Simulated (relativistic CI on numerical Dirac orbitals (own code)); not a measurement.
## Level scheme of Es12+

Calculated at this level of theory: Dirac-Coulomb-Breit CI, KLI orbitals optimised for each configuration, model QED (radiative potential, 1s self-energy scaled to tabulated hydrogen-like ionisation energies), unscaled Slater integrals (own radial code, finite nucleus).

Configurations in the expansion (outside the closed core [Xe] 4f14 5d10): 5f5.6s2.6p2, 5f3.6s2.6p4, 5f7.6s2, 5f7.6s.6p, 5f6.6s2.7s, 5f5.6s2.7s2, 5f4.6s2.6p.7s2. The list is cut by size and lacks configurations that can hold low levels.

| No. | Configuration | Term | J | E (eV) | % | Next component (%) | jj configuration (%) |
| --- | --- | --- | --- | --- | --- | --- | --- |
| 41 | 5f5.6s2.6p2 | 4L° | 13/2 | 8.0410 | 14 | 11 4I° | 5f5/2^2 5f7/2^3 6p1/2^2 (41) |
| 42 | 5f5.6s2.6p2 | 4G° | 5/2 | 8.0969 | 26 | 15 2F° | 5f5/2^3 5f7/2^2 6p1/2^2 (52) |
| 43 | 5f5.6s2.6p2 | 4G° | 7/2 | 8.1494 | 21 | 15 6H° | 5f5/2^3 5f7/2^2 6p1/2^2 (58) |
| 44 | 5f5.6s2.6p2 | 4K° | 11/2 | 8.1529 | 15 | 15 2I° | 5f5/2^3 5f7/2^2 6p1/2^2 (38) |
| 45 | 5f5.6s2.6p2 | 4H° | 7/2 | 8.4683 | 14 | 12 4F° | 5f5/2^2 5f7/2^3 6p1/2^2 (50) |
| 46 | 5f5.6s2.6p2 | 4F° | 3/2 | 8.4844 | 14 | 14 2D° | 5f5/2^3 5f7/2^2 6p1/2^2 (75) |
| 47 | 5f5.6s2.6p2 | 4D° | 7/2 | 8.5719 | 17 | 13 4F° | 5f5/2^3 5f7/2^2 6p1/2^2 (59) |
| 48 | 5f5.6s2.6p2 | 2H° | 11/2 | 8.6545 | 19 | 18 4G° | 5f5/2^3 5f7/2^2 6p1/2^2 (55) |
| 49 | 5f5.6s2.6p2 | 4F° | 9/2 | 8.6986 | 14 | 13 4I° | 5f5/2^3 5f7/2^2 6p1/2^2 (56) |
| 50 | 5f5.6s2.6p2 | 4D° | 3/2 | 8.7941 | 23 | 17 6F° | 5f5/2^2 5f7/2^3 6p1/2^2 (53) |
| 51 | 5f5.6s2.6p2 | 4G° | 5/2 | 8.7967 | 26 | 18 6H° | 5f5/2^2 5f7/2^3 6p1/2^2 (52) |
| 52 | 5f5.6s2.6p2 | 4I° | 15/2 | 8.8493 | 21 | 19 2K° | 5f5/2^3 5f7/2^2 6p1/2^2 (77) |
| 53 | 5f5.6s2.6p2 | 4K° | 17/2 | 8.8501 | 24 | 13 6I° | 5f5/2^2 5f7/2^3 6p1/2^2 (91) |
| 54 | 5f5.6s2.6p2 | 4G° | 9/2 | 9.0437 | 16 | 13 4H° | 5f5/2^2 5f7/2^3 6p1/2^2 (47) |
| 55 | 5f5.6s2.6p2 | 4F° | 5/2 | 9.1079 | 18 | 13 4G° | 5f5/2^3 5f7/2^2 6p1/2^2 (65) |
| 56 | 5f5.6s2.6p2 | 4P° | 1/2 | 9.1736 | 33 | 31 6D° | 5f5/2^2 5f7/2^3 6p1/2^2 (77) |
| 57 | 5f5.6s2.6p2 | 4K° | 15/2 | 9.2669 | 21 | 16 4L° | 5f5/2^2 5f7/2^3 6p1/2^2 (93) |
| 58 | 5f5.6s2.6p2 | 4I° | 11/2 | 9.3174 | 18 | 14 4H° | 5f5/2^3 5f7/2^2 6p1/2^2 (61) |
| 59 | 5f5.6s2.6p2 | 4M° | 19/2 | 9.3928 | 20 | 17 2M° | 5f5/2^2 5f7/2^3 6p1/2^2 (83) |
| 60 | 5f5.6s2.6p2 | 4H° | 13/2 | 9.5496 | 16 | 15 2I° | 5f5/2^3 5f7/2^2 6p1/2^2 (71) |
| 61 | 5f5.6s2.6p2 | 4H° | 9/2 | 9.5694 | 16 | 14 4G° | 5f5/2^2 5f7/2^3 6p1/2^2 (57) |
| 62 | 5f5.6s2.6p2 | 4G° | 7/2 | 9.5917 | 15 | 13 4F° | 5f5/2^3 5f7/2^2 6p1/2^2 (42) |
| 63 | 5f5.6s2.6p2 | 4F° | 9/2 | 9.7096 | 16 | 13 2H° | 5f5/2^2 5f7/2^3 6p1/2^2 (56) |
| 64 | 5f5.6s2.6p2 | 4L° | 19/2 | 9.8028 | 20 | 17 2N° | 5f5/2^2 5f7/2^3 6p1/2^2 (91) |
| 65 | 5f5.6s2.6p2 | 2O° | 21/2 | 9.8366 | 20 | 17 4M° | 5f5/2^2 5f7/2^3 6p1/2^2 (76) |
| 66 | 5f5.6s2.6p2 | 4G° | 11/2 | 9.8408 | 17 | 13 4K° | 5f5/2^3 5f7/2^2 6p1/2^2 (45) |
| 67 | 5f5.6s2.6p2 | 4F° | 7/2 | 9.8952 | 20 | 13 4D° | 5f5/2^2 5f7/2^3 6p1/2^2 (58) |
| 68 | 5f5.6s2.6p2 | 4H° | 13/2 | 10.1217 | 18 | 13 2K° | 5f5/2^2 5f7/2^3 6p1/2^2 (67) |
| 69 | 5f5.6s2.6p2 | 2F° | 5/2 | 10.1329 | 16 | 15 4G° | 5f5/2^2 5f7/2^3 6p1/2^2 (54) |
| 70 | 5f5.6s2.6p2 | 2M° | 17/2 | 10.1663 | 22 | 15 4N° | 5f5/2^2 5f7/2^3 6p1/2^2 (86) |
| 71 | 5f5.6s2.6p2 | 4H° | 7/2 | 10.3131 | 27 | 17 6I° | 5f5/2^2 5f7/2^3 6p1/2^2 (38) |
| 72 | 5f5.6s2.6p2 | 4F° | 3/2 | 10.3255 | 21 | 13 6G° | 5f5/2^2 5f7/2^3 6p1/2^2 (58) |
| 73 | 5f5.6s2.6p2 | 4K° | 11/2 | 10.3307 | 14 | 13 4G° | 5f5/2^2 5f7/2^3 6p1/2^2 (56) |
| 74 | 5f5.6s2.6p2 | 4P° | 5/2 | 10.3549 | 16 | 14 4D° | 5f5/2^2 5f7/2^3 6p1/2^2 (71) |
| 75 | 5f5.6s2.6p2 | 4D° | 1/2 | 10.4970 | 27 | 25 4P° | 5f5/2^3 5f7/2^2 6p1/2^2 (79) |
| 76 | 5f5.6s2.6p2 | 4I° | 15/2 | 10.6001 | 17 | 14 4M° | 5f5/2^2 5f7/2^3 6p1/2^2 (47) |
| 77 | 5f5.6s2.6p2 | 2I° | 11/2 | 10.7269 | 15 | 14 4H° | 5f5/2^2 5f7/2^3 6p1/2^2 (64) |
| 78 | 5f5.6s2.6p2 | 2K° | 13/2 | 10.7337 | 17 | 14 4I° | 5f5/2^2 5f7/2^3 6p1/2^2 (63) |
| 79 | 5f5.6s2.6p2 | 4G° | 9/2 | 10.7721 | 17 | 11 4F° | 5f5/2^2 5f7/2^3 6p1/2^2 (47) |
| 80 | 5f5.6s2.6p2 | 4G° | 5/2 | 10.9937 | 18 | 13 6H° | 5f5/2^2 5f7/2^3 6p1/2^2 (58) |
| 81 | 5f5.6s2.6p2 | 2D° | 3/2 | 11.2016 | 20 | 19 4F° | 5f5/2^2 5f7/2^3 6p1/2^2 (68) |
| 82 | 5f5.6s2.6p2 | 2G° | 7/2 | 11.2160 | 21 | 20 2F° | 5f5/2^2 5f7/2^3 6p1/2^2 (76) |
| 83 | 5f5.6s2.6p2 | 2O° | 23/2 | 11.2386 | 34 | 24 4N° | 5f5/2^2 5f7/2^3 6p1/2^2 (98) |
| 84 | 5f5.6s2.6p2 | 4I° | 15/2 | 11.2515 | 19 | 14 2L° | 5f5/2^2 5f7/2^3 6p1/2^2 (50) |
| 85 | 5f5.6s2.6p2 | 4K° | 17/2 | 11.2880 | 26 | 20 2L° | 5f5/2^3 5f7/2^2 6p1/2^2 (42) |
| 86 | 5f5.6s2.6p2 | 4G° | 11/2 | 11.3042 | 23 | 16 2H° | 5f5/2^2 5f7/2^3 6p1/2^2 (51) |
| 87 | 5f5.6s2.6p2 | 4H° | 7/2 | 11.3046 | 17 | 16 2G° | 5f5/2^2 5f7/2^3 6p1/2^2 (57) |
| 88 | 5f5.6s2.6p2 | 2H° | 9/2 | 11.3162 | 16 | 14 2G° | 5f5/2^2 5f7/2^3 6p1/2^2 (53) |
| 89 | 5f5.6s2.6p2 | 4F° | 3/2 | 11.4385 | 23 | 15 4D° | 5f5/2^3 5f7/2^2 6p1/2^2 (56) |
| 90 | 5f5.6s2.6p2 | 4I° | 13/2 | 11.4388 | 16 | 16 4K° | 5f5/2^2 5f7/2^3 6p1/2^2 (56) |
| 91 | 5f5.6s2.6p2 | 4I° | 13/2 | 11.6039 | 15 | 15 4K° | 5f5/2^3 5f7/2^2 6p1/2^2 (67) |
| 92 | 5f5.6s2.6p2 | 2F° | 7/2 | 11.6506 | 16 | 16 2G° | 5f5/2^2 5f7/2^3 6p1/2^2 (40) |
| 93 | 5f5.6s2.6p2 | 4K° | 15/2 | 11.7804 | 24 | 12 4L° | 5f5/2^2 5f7/2^3 6p1/2^2 (63) |
| 94 | 5f5.6s2.6p2 | 4H° | 11/2 | 11.8925 | 17 | 15 2I° | 5f5/2^2 5f7/2^3 6p1/2^2 (49) |
| 95 | 5f5.6s2.6p2 | 4H° | 13/2 | 11.9041 | 19 | 11 6G° | 5f5/2^2 5f7/2^3 6p1/2^2 (59) |
| 96 | 5f5.6s2.6p2 | 4D° | 1/2 | 11.9216 | 35 | 22 6F° | 5f5/2 5f7/2^4 6p1/2^2 (52) |
| 97 | 5f5.6s2.6p2 | 4I° | 9/2 | 11.9294 | 18 | 16 2H° | 5f5/2^2 5f7/2^3 6p1/2^2 (37) |
| 98 | 5f5.6s2.6p2 | 2H° | 11/2 | 11.9323 | 22 | 16 4G° | 5f5/2^2 5f7/2^3 6p1/2^2 (71) |
| 99 | 5f5.6s2.6p2 | 2F° | 5/2 | 12.0421 | 18 | 16 2D° | 5f5/2^2 5f7/2^3 6p1/2^2 (58) |
| 100 | 5f5.6s2.6p2 | 2L° | 17/2 | 12.0495 | 29 | 22 4K° | 5f5/2^2 5f7/2^3 6p1/2^2 (66) |
| 101 | 5f5.6s2.6p2 | 2F° | 5/2 | 12.1750 | 20 | 17 4F° | 5f5/2^2 5f7/2^3 6p1/2^2 (68) |
| 102 | 5f5.6s2.6p2 | 4H° | 9/2 | 12.2667 | 19 | 13 4I° | 5f5/2^3 5f7/2^2 6p1/2^2 (49) |
| 103 | 5f5.6s2.6p2 | 4H° | 7/2 | 12.3891 | 19 | 16 4G° | 5f5/2^2 5f7/2^3 6p1/2^2 (47) |
| 104 | 5f5.6s2.6p2 | 4K° | 17/2 | 12.4407 | 26 | 18 2L° | 5f5/2 5f7/2^4 6p1/2^2 (59) |
| 105 | 5f5.6s2.6p2 | 2H° | 9/2 | 12.4729 | 23 | 23 4I° | 5f5/2^2 5f7/2^3 6p1/2^2 (63) |
| 106 | 5f5.6s2.6p2 | 4F° | 3/2 | 12.5075 | 19 | 15 4D° | 5f5/2^2 5f7/2^3 6p1/2^2 (50) |
| 107 | 5f5.6s2.6p2 | 4D° | 1/2 | 12.5533 | 27 | 23 4P° | 5f5/2^2 5f7/2^3 6p1/2^2 (47) |
| 108 | 5f5.6s2.6p2 | 2I° | 11/2 | 12.5577 | 14 | 14 2H° | 5f5/2 5f7/2^4 6p1/2^2 (45) |
| 109 | 5f5.6s2.6p2 | 2I° | 13/2 | 12.6484 | 25 | 19 4H° | 5f5/2^2 5f7/2^3 6p1/2^2 (42) |
| 110 | 5f5.6s2.6p2 | 4D° | 7/2 | 12.6684 | 18 | 13 4F° | 5f5/2^2 5f7/2^3 6p1/2^2 (48) |

Energies count from the lowest computed level; ° marks odd parity. Filled j subshells are mostly left out of the jj labels.

The mean weight of the leading LS term, summed over parents, in these 70 levels is 20 %, and that of the leading jj configuration (from the same eigenvectors) 59 %, so jj coupling describes them better and the LS labels are nominal.

At this charge energies of transitions that change n are usually good to better than 1 %, and those within a shell (Δn = 0) to a few per cent. Terms inside the open d or f shell come out 10 to 20 % too wide with unscaled integrals. Levels and lines within the n = 5 or 6 shells can be off by up to 10 % or somewhat more, and those that change n by about 2 %, since core polarisation is missing.

LS names give the leading component of a level, which can be under half, so a name can repeat, a term be missing and a line seem to break the LS rules.

The run behind this took 21 s (wall time) on one thread (processor not recorded).
